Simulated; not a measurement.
All values below come from frozen-core CCSD(T)/def2-SVP // B3LYP-D3(BJ)/def2-SVP. The restricted HF reference is unstable towards unrestricted orbitals.

Input:
```yaml
crystal:
  periodic: [false, false, false]
  atoms:
    - { symbol: C, position_ang: [3.075168, 0.071878, -0.206713] }
    - { symbol: C, position_ang: [1.873201, 0.054003, 0.396556] }
    - { symbol: C, position_ang: [0.60444, 0.008721, -0.30478] }
    - { symbol: C, position_ang: [-0.604437, -0.008838, 0.305035] }
    - { symbol: C, position_ang: [-1.873107, -0.054663, -0.396438] }
    - { symbol: C, position_ang: [-3.075207, -0.072128, 0.206571] }
    - { symbol: H, position_ang: [3.162634, 0.051148, -1.297681] }
    - { symbol: H, position_ang: [4.005376, 0.105751, 0.36515] }
    - { symbol: H, position_ang: [1.821585, 0.075369, 1.491961] }
    - { symbol: H, position_ang: [0.646221, -0.012123, -1.400923] }
    - { symbol: H, position_ang: [-0.646303, 0.012449, 1.401165] }
    - { symbol: H, position_ang: [-1.82132, -0.075434, -1.491848] }
    - { symbol: H, position_ang: [-3.162973, -0.050958, 1.297505] }
    - { symbol: H, position_ang: [-4.005279, -0.105275, -0.365558] }
basis:
  gaussian: { orbitals: def2-SVP }
correlation:
  method: ccsd_t
```

Output:

```
Functional definition: HF
1290 factors; integrals over basis functions are off by at most 1.6e-3 eV
mean field evaluation 1: about -6300.0766 eV, gradient 3.1e1 eV
mean field evaluation 2: about -6300.0873 eV, gradient 3.1e1 eV
mean field evaluation 4: about -6303.2392 eV, gradient 2.7e0 eV
mean field evaluation 8: about -6303.2679 eV, gradient 8.4e-5 eV
mean field evaluation 16: about -6303.2598 eV, gradient 1.3e-1 eV
mean field -6303.26792817 eV, -231.6408238519 hartree, gradient 1.3e-6 eV, S^2 0.000000; 0 other end points of the search recorded, 0 dependent functions left out; unrestricted orbitals would lower it
6 core orbitals not correlated
reference -6303.26792817 eV, -231.6408238519 hartree; 16, 16 occupied and 102, 102 virtual orbitals, 1290 factors
second order -21.65728593 eV of doubles, -0.00000000 eV of singles
cycle   1  -22.50388998 eV  change   -8.5e-1 eV  update   1.1e-1
cycle   2  -23.15939498 eV  change   -6.6e-1 eV  update   3.9e-2
cycle   3  -23.32255059 eV  change   -1.6e-1 eV  update   1.8e-2
cycle   4  -23.33070864 eV  change   -8.2e-3 eV  update   6.6e-3
cycle   5  -23.33189498 eV  change   -1.2e-3 eV  update   2.6e-3
cycle   6  -23.33217560 eV  change   -2.8e-4 eV  update   8.6e-4
cycle   7  -23.33205279 eV  change    1.2e-4 eV  update   4.2e-4
cycle   8  -23.33206308 eV  change   -1.0e-5 eV  update   2.0e-4
cycle   9  -23.33202386 eV  change    3.9e-5 eV  update   7.7e-5
cycle  10  -23.33199079 eV  change    3.3e-5 eV  update   2.7e-5
perturbative correction -0.94214968 eV, -0.0346233620 hartree
Total energy: -6327.54206864 eV, -232.5328820604 hartree
```

Cost: roughly 27 core-seconds.
